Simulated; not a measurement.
The first iterations of a band of CHFGaN (5 atoms, charge 0, multiplicity 1).

Method: UKS B3LYP-D4/def2-SVP.

```json
{
  "movable images": "7",
  "climbing image": "yes",
  "spring": "5.0 eV/Å²",
  "optimiser": "quadratic models (default)",
  "start path": "through a guess of the saddle point",
  "force threshold": "0.03 eV/Å",
  "iteration limit": "60",
  "end points": "relaxed"
}
```

Image 0:

```xyz
5
Properties=species:S:1:pos:R:3
N 1.214 -1.674 1.273
C 0.650 -0.862 0.662
Ga -0.259 0.523 -0.347
F -1.730 -0.053 -1.098
H 0.175 1.993 -0.532
```

Image 8:

```xyz
5
Properties=species:S:1:pos:R:3
N 1.691 -1.463 1.509
C 0.958 -0.854 0.855
Ga -1.965 1.796 -1.826
F -0.901 0.727 -0.817
H 0.267 -0.279 0.237
```

| iteration | highest image above the first end (eV) | largest band force component (eV/Å) |
| --- | --- | --- |
| 1 | 30.055 | 167.123 |
| 2 | 11.798 | 68.390 |
| 3 | 5.518 | 36.067 |
| 4 | 2.931 | 14.955 |
| 5 | 2.972 | 7.374 |
| 6 | 2.647 | 4.207 |
| 7 | 2.216 | 6.985 |
| 8 | 2.023 | 3.969 |
| 9 | 2.064 | 1.530 |
| 10 | 2.038 | 0.923 |
| 11 | 2.192 | 6.037 |
| 12 | 2.226 | 1.680 |
| 13 | 2.331 | 1.266 |
| 14 | 2.523 | 0.821 |
| 15 | 2.241 | 0.839 |
| 16 | 2.113 | 6.260 |
| 17 | 2.170 | 1.487 |
| 18 | 2.203 | 2.051 |

Problem. Does the band converge within its limit, and where does its top end?

Solution. The forces met the threshold. It ended after 56 iterations with the highest image 2.871 eV above the first end. Neighbouring images differ by up to 2.8 eV, so the band resolves the path poorly. A vibrational analysis at the climbing image gives one clearly imaginary mode, 1008i cm⁻¹: a first-order saddle point. The orbitals were unrestricted but ended closed-shell.

Time of the run: 12 min on 2 threads of Intel(R) Xeon(R) 6975P-C (Granite Rapids), on a shared host, peak memory 0.29 GiB.
